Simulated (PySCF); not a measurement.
Magnetic shielding above rings: a mixed set.

Probes without a nucleus sit at each ring's centroid and 1 Å off its mean plane on both sides; NICS is minus the shielding there, NICSzz its component along the normal. Level: GIAO PBE0/pcSseg-1 (PySCF, non-relativistic, gas phase) on the GFN2-xTB geometries, one conformer each. Atom numbers follow the mapped SMILES.

Question: Order these rings by mean NICS(1)zz, lowest (most negative) first (ppm).
A. ring C4–C5–Si6–N9 in `[CH3:1]/[N:2]=[CH:3]/[C@@H:4]1[CH2:5][Si@@H:6]([CH2:7][F:8])[NH:9]1`
B. ring C3–Si4–C5–C6 in `[O:1]=[CH:2][C@@H:3]1[SiH2:4][CH2:5][C@@H:6]1[O:7][CH:8]1[CH2:9][CH2:10]1`
C. ring C3–C4–P5 in `[CH2:1]=[CH:2][C@@H:3]1[CH2:4][P@@:5]1([CH2:6][OH:7])=[N:8][SiH3:9]`
D. ring C4–C5–C6–C7–C8–N9 in `[CH2:1]=[C:2]=[CH:3][c:4]1[cH:5][cH:6][cH:7][cH:8][n:9]1`
E. ring C3–N4–C5–P6–C7–C8 in `[CH2:1]=[CH:2][c:3]1[n:4][cH:5][p:6][cH:7][c:8]1[CH3:9]`
F. ring C2–C3–C4–C6–C9 in `[CH2:1]=[C:2]1[CH:3]=[C:4]([CH3:5])[C:6]([C:7]#[N:8])=[CH:9]1`
G. ring C4–C5–C6–C7–N8–C9 in `[CH2:1]=[CH:2][PH:3][c:4]1[cH:5][cH:6][cH:7][n:8][cH:9]1`

Answer: G (-27.7), D (-26.2), E (-23.2), C (-11.5), F (-5.1), A (1.6), B (3.9).

```
                        SMILES                                                     ring  NICS(0)  NICS(1)  NICS(1)zz   HOMA  rms pucker (Å)  ring atoms with four or more neighbours
                  C=CPc1cccnc1        6-membered ring with N; formal bonds all aromatic     -7.0    -11.0      -27.7   0.99            0.00                                        0
                 C=C=Cc1ccccn1        6-membered ring with N; formal bonds all aromatic     -6.4    -10.5      -26.2   0.99            0.00                                        0
                  C=Cc1ncpcc1C  6-membered ring with N and P; formal bonds all aromatic     -5.6     -9.9      -23.2   0.88            0.00                                        0
 C=C[C@@H]1C[P@@]1(CO)=N[SiH3]          3-membered ring with P; formal bonds all single    -23.6     -6.0      -11.5      –            0.00                                        3
           C=C1C=C(C)C(C#N)=C1   5-membered carbocycle; formal bonds 2 double, 3 single     -0.9     -4.5       -5.1  -0.08            0.00                                        0
   C/N=C/[C@@H]1C[Si@@H](CF)N1   4-membered ring with N and Si; formal bonds all single     -4.6     -1.6        1.6      –            0.10                                        3
O=C[C@@H]1[SiH2]C[C@@H]1OC1CC1         4-membered ring with Si; formal bonds all single      0.2     -1.0        3.9      –            0.08                                        4
```

NICS(0) gives another order. The isotropic NICS(1) gives the same order. Over the 4 rings with a HOMA value its correlation coefficient with NICS(1)zz is -1.00. HOMA uses Krygowski's 1993 parameters; it is left out where a ring has a four-coordinate atom, a triple bond, no multiple bond or a kind of bond without parameters. NICS(1) and NICS(1)zz are means over the two faces.

Time and hardware: 7 timed runs behind this (PBE0/pcSseg-1 NMR shielding; inputs of 16 to 22 atoms) took 25 s to 2.8 min of wall time each (median 1.9 min), on one thread of Arm Neoverse N1 or Intel Xeon at 2.5 GHz (where recorded). Some hosts were shared with other jobs, which can slow a run.
